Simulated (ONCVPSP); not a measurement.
# Pb (Z = 82): ONCV pseudisation with LDA (Perdew-Zunger), scalar-relativistic reference atom.

```
Element                 : lead (Pb)
Generator               : ONCVPSP 4.0.1
Type                    : optimised norm-conserving Vanderbilt (ONCV)
Functional              : LDA (Perdew-Zunger)
Relativity              : scalar-relativistic
Frozen core             : [Kr] 4d10 4f14
Valence charge          : 22
Reference configuration : 5s2 5p6 5d10 6s2 6p2
Partial waves           : 5s+6s: rc 1.15 bohr, ncon 4, nbas 8, qcut 11.4 1/bohr, 2 projectors; 5p+6p: rc 1.30 bohr, ncon 3, nbas 7, qcut 13.1 1/bohr, 3 projectors, debl 3.3 Ha; 5d: rc 1.75 bohr, ncon 4, nbas 8, qcut 8.4 1/bohr, 2 projectors, debl 2.7 Ha
Local potential         : polynomial inside 0.95 bohr (lpopt 1, dvloc0 6 Ha)
Core correction         : Teter function, fcfact 5, rcfact 1.65
```

All-electron outer shells of the reference configuration (LDA (Perdew-Zunger), scalar-relativistic, ld1.x):

| shell | level (eV) | outermost node (bohr) | outermost maximum (bohr) |
| --- | --- | --- | --- |
| 4d | -401.95 | 0.19 | 0.39 |
| 5s | -144.42 | 0.45 | 0.78 |
| 4f | -133.26 | – | 0.35 |
| 5p | -85.96 | 0.49 | 0.88 |
| 5d | -21.29 | 0.52 | 1.07 |
| 6s | -12.32 | 1.01 | 1.95 |
| 6p | -3.71 | 1.18 | 2.63 |

Q: Does this generation succeed?

A: No. ONCVPSP 4.0.1 stopped with "ERROR pspot: first pseudo wave function has node, program will stop": the optimised pseudo-wave of the first projector has a node, so the radial equation cannot be inverted for a potential. It happened in the s channel.

The ONCVPSP run behind this lasted 0.19 s of wall time on one thread (processor not recorded).
